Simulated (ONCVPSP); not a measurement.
## Plane-wave convergence, ONCV potential for Pu (Z = 94)

ONCVPSP 4.0.1 input, shortened (lines: element, Z, core and valence counts, functional; n l f; lmax; l rc ep ncon nbas qcut; lloc lpopt rc5 dvloc0; l nproj debl; icmod fcfact rcfact), PBE, fully relativistic:

```
  Pu 94.00   13    5        4      upf
    1    0    2.00
    2    0    2.00
    2    1    6.00
    3    0    2.00
    3    1    6.00
    3    2   10.00
    4    0    2.00
    4    1    6.00
    4    2   10.00
    4    3   14.00
    5    0    2.00
    5    1    6.00
    5    2   10.00
    5    3    5.00
    6    0    2.00
    6    1    6.00
    6    2    1.00
    7    0    2.00
    3
    0    2.30    0.00    5    8    4.80
    1    1.90    0.00    4    8    3.50
    2    3.20    0.00    5    9    4.40
    3    1.45    0.00    4    8   11.10
    4    3    1.40    0.00
    0    2    2.00
    1    1    3.70
    2    2    0.40
    3    3    2.20
    0    0.00    0.00
```

Open shells are filled in proportion to 2j + 1.

Task: For each optimised wave give the share of its norm inside rc, the residual kinetic energy above qcut (Ha) and the cutoffs (Ha) for errors of 10, 1, 0.1 and 0.01 mHa per electron.

Result:

```tsv
wave	norm inside rc	residual KE	10 mHa	1 mHa	0.1 mHa	0.01 mHa
6s	0.963	4.7e-04	8.2	10.9	26.5	33.0
7s	0.079	2.3e-04	6.5	9.8	15.2	33.0
6p j=3/2	0.602	1.3e-02	7.3	47.7	57.8	76.6
6p j=1/2	0.766	4.7e-03	5.0	38.8	56.6	74.6
6d j=5/2	0.552	3.0e-07	3.5	5.0	6.2	7.2
d projector 2 j=5/2	0.228	6.4e-07	3.7	5.1	6.3	7.2
6d j=3/2	0.620	1.5e-07	4.0	5.5	6.8	8.1
d projector 2 j=3/2	0.212	2.8e-07	4.0	5.6	6.8	8.1
5f j=7/2	0.648	7.3e-06	41.4	49.4	55.6	60.6
f projector 2 j=7/2	0.070	9.4e-06	38.8	48.3	55.7	62.0
f projector 3 j=7/2	0.066	4.1e-05	42.4	51.8	59.1	74.1
5f j=5/2	0.674	8.6e-06	41.9	49.9	55.9	61.8
f projector 2 j=5/2	0.069	1.1e-05	39.2	48.7	56.0	62.8
f projector 3 j=5/2	0.067	4.7e-05	42.9	52.3	59.5	76.3
```

The occupied waves need 50 Ha and 58 Ha for 1 and 0.1 mHa. Note: no bound ghost flagged; GHOST(+) flagged for p3/2 at 15.4 eV, s at 38.5 eV.

Timing: the ONCVPSP run behind this needed 10 s on one thread (processor not recorded). The command was `oncvpspr.x < Pu.dat > Pu.out`.
